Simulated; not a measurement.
Bk+, 96 electrons, occupied as [Rn] 5f9 7s1. Method: Dirac Kohn-Sham, BLYP, spin-unpolarised, spherical densities, finite nucleus; open shells are shared between the two j in proportion to 2j + 1; Fermi nuclear charge, rms radius 5.82 fm; computed with a radial shooting solver on a logarithmic mesh with Libxc functionals.

Unscreened Slater integrals over Kohn-Sham orbitals (eV). Large and small components are both included. Empty in this configuration: 6d3/2.

integral           value
F0(5f7/2,5f7/2)   19.788
F2(5f7/2,5f7/2)   9.5655
F4(5f7/2,5f7/2)   6.1702
F6(5f7/2,5f7/2)   4.5048
F0(5f7/2,7s1/2)   8.5175
G3(5f7/2,7s1/2)  0.56164
F0(5f7/2,5f5/2)   20.159
F2(5f7/2,5f5/2)   9.7688
F4(5f7/2,5f5/2)   6.3093
G2(5f7/2,5f5/2)   9.7544
G4(5f7/2,5f5/2)   6.3020
G6(5f7/2,5f5/2)   4.6043
F0(5f7/2,6p3/2)   15.661
F2(5f7/2,6p3/2)   6.7778
G2(5f7/2,6p3/2)   4.5349
G4(5f7/2,6p3/2)   3.2984
F0(5f7/2,6d3/2)   10.633
F2(5f7/2,6d3/2)   3.2533
G3(5f7/2,6d3/2)   1.4770
G5(5f7/2,6d3/2)   1.0811
F0(7s1/2,7s1/2)   6.7662
F0(7s1/2,5f5/2)   8.5486
G3(7s1/2,5f5/2)  0.51180
F0(7s1/2,6p3/2)   8.2451
G1(7s1/2,6p3/2)   1.0539
F0(7s1/2,6d3/2)   7.3476
G2(7s1/2,6d3/2)   2.9954
F0(5f5/2,5f5/2)   20.546
F2(5f5/2,5f5/2)   9.9916
F4(5f5/2,5f5/2)   6.4638
F0(5f5/2,6p3/2)   15.836
F2(5f5/2,6p3/2)   6.7360
G2(5f5/2,6p3/2)   4.3498
G4(5f5/2,6p3/2)   3.1889
F0(5f5/2,6d3/2)   10.691
F2(5f5/2,6d3/2)   3.1602
G1(5f5/2,6d3/2)   1.9231
G3(5f5/2,6d3/2)   1.3632
F0(6p3/2,6p3/2)   13.899
F2(6p3/2,6p3/2)   7.5523
F0(6p3/2,6d3/2)   10.131
F2(6p3/2,6d3/2)   4.5691
G1(6p3/2,6d3/2)   5.0592
G3(6p3/2,6d3/2)   3.1075
F0(6d3/2,6d3/2)   8.3898
F2(6d3/2,6d3/2)   4.2698

Run time: the run behind this needed 0.17 s of wall time on one thread (processor not recorded).
